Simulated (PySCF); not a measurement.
**Relativistic effects on the NMR shieldings of Y(NH2)3, H6N3Y**

Geometry:
| atom | x (Å) | y (Å) | z (Å) |
| --- | --- | --- | --- |
| Y1 | 0.011 | -0.005 | -0.003 |
| N2 | 2.123 | 0.402 | -0.025 |
| H3 | 2.874 | -0.288 | -0.023 |
| H4 | 2.591 | 1.308 | -0.047 |
| N5 | -1.402 | 1.617 | -0.011 |
| H6 | -2.421 | 1.562 | 0.008 |
| H7 | -1.186 | 2.614 | -0.039 |
| N8 | -0.683 | -2.040 | 0.040 |
| H9 | -0.126 | -2.895 | 0.050 |
| H10 | -1.655 | -2.352 | 0.055 |

Level of theory for the GIAO shieldings: PBE0/pcSseg-1 (x2c-TZVPall-2c with s functions decontracted on Y), isolated molecule, Gaussian nuclear model, structure from PBE0-D3(BJ)/def2-SVP (PySCF 2.14.0).

Equivalent atoms are averaged.

Isotropic shieldings, scalar-relativistic X2C:
```tsv
atoms	σ (ppm)
Y1	1808
N2/N5/N8	151.0
H3/H4/H6/H7/H9/H10	28.62
```

(1) Give the shieldings of the two-component calculation and the changes.

(2) How much does spin–orbit coupling lower the total energy, and what happens to the HOMO–LUMO gap?

Answers

(1) 
```csv
atoms,place against the nearest atom past Zn,spin change,"σ, full (ppm)"
Y1,itself,+350,2159
N2/N5/N8,bonded,-10.0,141.0
H3/H4/H6/H7/H9/H10,2 bonds away,-0.02,28.60
```

Spin change: spin–orbit X2C less spin-free X2C; at a heavy nucleus it also holds the spin-dependent field terms, which shield all compounds of the element alike (a few ppm at F already). At H3/H4/H6/H7/H9/H10 (2 bonds away): deshielded by 0.02 ppm, so its chemical shift rises against a spin-free estimate.

(2) With screened-nuclear spin–orbit coupling the energy falls by 4.4 eV, nearly all of it in the cores of the heavy atoms; the gap stays at 5.15 eV.

Time and hardware: of two timed runs behind this (inputs of 10 atoms), the shorter took 24 s of wall time and the longer 81 s, on one thread of Arm Neoverse V1. The hosts were shared with other jobs.
